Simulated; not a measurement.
Isolated molecules relaxed with PBE0-D4/def2-TZVP; ΔE leaves out vibrations. CBS: MP2 limit from def2 TZ/QZ plus the TZ coupled-cluster correction, frozen cores. DFT in def2-TZVPP. def2 core potentials past Kr. For Sn outer-core shells are correlated without core-valence functions, which leaves a few kJ/mol of doubt a bond. One conformer a species, not always the lowest.

`[OH][Sn][O][SiH3]` + `FC[SiH2]F` → `F[SiH2]C(F)[SiH3]` + `[OH][Sn][OH]`  (formal exchange of groups at the Si–O bond)

| level | ΔE (kcal/mol) |
| --- | --- |
| PBE0-D4 | 26.5 |
| PBE0 | 26.6 |

What does CCSD(T)/CBS give? (An estimate is asked.)

The program gave: +28.3 kcal/mol. The listed levels differ from it by -1.8, -1.7 kcal/mol.

Largest T1 diagnostic among the species: 0.018.

From PBE to PBE0 (25 % exact exchange), in def2-TZVPP and without D4, ΔE moves by +1.9 kcal/mol. In def2-TZVPP, CCSD(T) changes the Hartree–Fock value by −5.6 kcal/mol (the triples alone add −0.8 kcal/mol) and MP2 changes it by −4.8 kcal/mol.

CCSD(T)/CBS has its own doubt, a few kJ/mol and more with outer-core shells, so smaller differences from it don't rank the levels.

Wall-clock times of runs on species here (5 to 11 atoms): PBE0-D4/def2-TZVPP single point (4 runs), 1.4 to 3.3 s each; CCSD(T)/def2-TZVPP single point (4 runs), 16 s to 3.3 min each. They ran on 2 to 4 threads of Arm Neoverse V1 or Arm Neoverse V2 (where recorded). Some hosts were shared, so the times are rough. The program was a development build.
